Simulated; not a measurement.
`[SiH3]/C=C\[SiH2]Cl` and `CB/C=C/[SiH3]` differ in one atom or group (the configuration at the double bond changes too).

PBE0-D4/def2-TZVP geometries, multiplicity 1. Each molecule was computed in one conformer, which needn't be the lowest.

```json
{"property": "LUMO energy (PBE/def2-TZVPP) / eV", "`[SiH3]/C=C\\[SiH2]Cl`": "-2.44"}
{"property": "size of the dipole moment (B3LYP/def2-TZVPP) / D", "`[SiH3]/C=C\\[SiH2]Cl`": "1.83"}
{"property": "HOMO–LUMO gap (ωB97M-V/def2-TZVPP) / eV", "`[SiH3]/C=C\\[SiH2]Cl`": "10.99"}
{"property": "size of the dipole moment (PBE/def2-TZVPP) / D", "`[SiH3]/C=C\\[SiH2]Cl`": "1.78"}
{"property": "LUMO energy (ωB97M-V/def2-TZVPP) / eV", "`[SiH3]/C=C\\[SiH2]Cl`": "0.53"}
{"property": "HOMO energy (B3LYP/def2-TZVPP) / eV", "`[SiH3]/C=C\\[SiH2]Cl`": "-8.03"}
```

Problem. Give the same properties after the change, and the shifts. (Estimate.)

Solution. The program gave:
```json
{"property": "LUMO energy (PBE/def2-TZVPP) / eV", "`CB/C=C/[SiH3]`": "-2.97", "shift": "-0.53"}
{"property": "size of the dipole moment (B3LYP/def2-TZVPP) / D", "`CB/C=C/[SiH3]`": "0.55", "shift": "-1.28"}
{"property": "HOMO–LUMO gap (ωB97M-V/def2-TZVPP) / eV", "`CB/C=C/[SiH3]`": "10.36", "shift": "-0.63"}
{"property": "size of the dipole moment (PBE/def2-TZVPP) / D", "`CB/C=C/[SiH3]`": "0.61", "shift": "-1.17"}
{"property": "LUMO energy (ωB97M-V/def2-TZVPP) / eV", "`CB/C=C/[SiH3]`": "-0.02", "shift": "-0.55"}
{"property": "HOMO energy (B3LYP/def2-TZVPP) / eV", "`CB/C=C/[SiH3]`": "-7.96", "shift": "0.07"}
```

With PBE0 the HOMO rises by 0.08 eV and the LUMO falls by 0.52 eV, so the gap narrows by about 0.60 eV. PBE moves the HOMO by 0.01 eV and ωB97M-V by 0.08 eV. Dipoles are sizes alone; their direction can turn.

B3LYP here is the variant with VWN-RPA as its local correlation; programs differ in this.

Positive LUMOs are unbound, so they and the gaps depend on the basis.

Wall times of runs on species here (12 to 14 atoms): PBE0-D4/def2-TZVPP single point (2 runs), 3.7 to 6 s each; wB97M-V/def2-TZVPP single point (2 runs), 13 to 20 s each; PBE0-D4/def2-TZVP relaxation (2 runs), 59 to 64 s each. They ran on 4 threads of Arm Neoverse V1 or Arm Neoverse V2. The hosts were shared, so the times are rough. The program was a development build.
